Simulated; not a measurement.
Reactions of `CCB(F)Cl`.

Isolated molecules relaxed with PBE0-D4/def2-TZVP; ΔE leaves out vibrations. CCSD(T)/CBS adds triple-zeta CCSD(T) − MP2 to the extrapolated MP2 energy (def2 sets, frozen cores). This one scheme is used for every species. DFT in def2-TZVPP. For Ge outer-core shells are correlated without core-valence functions, which leaves a few kJ/mol of doubt a bond. Scalar relativity is left out up to krypton. Each species was taken in one conformer, which may not be the lowest. Close contacts that the SMILES don't draw, and that count in the energies: Cl···B 2.39 Å in `CBC(F)Cl`.

| reaction | CCSD/CBS(def2) (eV) | HF/CBS(def2) (eV) | PBE-D4 (eV) | MP2/CBS(def2) (eV) | CCSD(T)/CBS(def2) (eV) |
| --- | --- | --- | --- | --- | --- |
| `CCB(F)Cl` → `CB(Cl)CF` | 1.93 | 1.94 | 1.82 | 2.00 | 1.93 |
| `CCB(F)Cl` + `B[CH2][GeH2][F]` → `CCB(F)F` + `B[CH2][GeH2][Cl]` | -0.84 | -0.91 | -0.76 | -0.80 | -0.82 |
| `CCB(F)Cl` → `CBC(F)Cl` | 3.53 | 3.62 | 3.27 | 3.58 | 3.49 |
| `CCB(F)Cl` → `BCC(F)Cl` | 3.87 | 3.83 | 3.79 | 3.96 | 3.87 |
| `CCB(F)Cl` + H₂S → `FB(S)Cl` + ethane | -0.55 | -0.54 | -0.65 | -0.62 | -0.57 |
| `CCB(F)Cl` + ethylene → `C=CB(F)CC` + HCl | 0.77 | 0.82 | 0.78 | 0.80 | 0.77 |
| `CCB(F)Cl` + `[CH3][GeH2][CH2]S` → `CCB(C)F` + `S[CH2][GeH2][Cl]` | -0.05 | -0.17 | -0.03 | -0.01 | -0.02 |
| `CCB(F)Cl` + H₂S → `CCB(S)Cl` + H–F | 0.70 | 1.03 | 0.62 | 0.54 | 0.64 |
| `CCB(F)Cl` → `CB(F)CCl` | 1.13 | 1.15 | 1.10 | 1.18 | 1.13 |
| `CCB(F)Cl` + `CO[Si]O` → `COB(F)Cl` + `CC[Si]O` | 0.42 | 0.47 | 0.37 | 0.45 | 0.41 |

Largest T1 diagnostic: 0.014, for `CO[Si]O`.

Wall-clock times of runs on species here (2 to 14 atoms): PBE-D4/def2-TZVPP single point (22 runs), 0.2 to 3.5 s each; PBE0-D4/def2-TZVPP single point (22 runs), 0.15 to 4 s each; CCSD(T)/def2-TZVPP single point (22 runs), 0.25 s to 19 min each; PBE0-D4/def2-TZVP vibrational analysis (16 runs), 1.2 s to 11 min each. They ran on 2 to 4 threads of various AMD EPYC, Arm Neoverse and Intel Xeon processors (where recorded). Some hosts were shared, and the program was a development build.
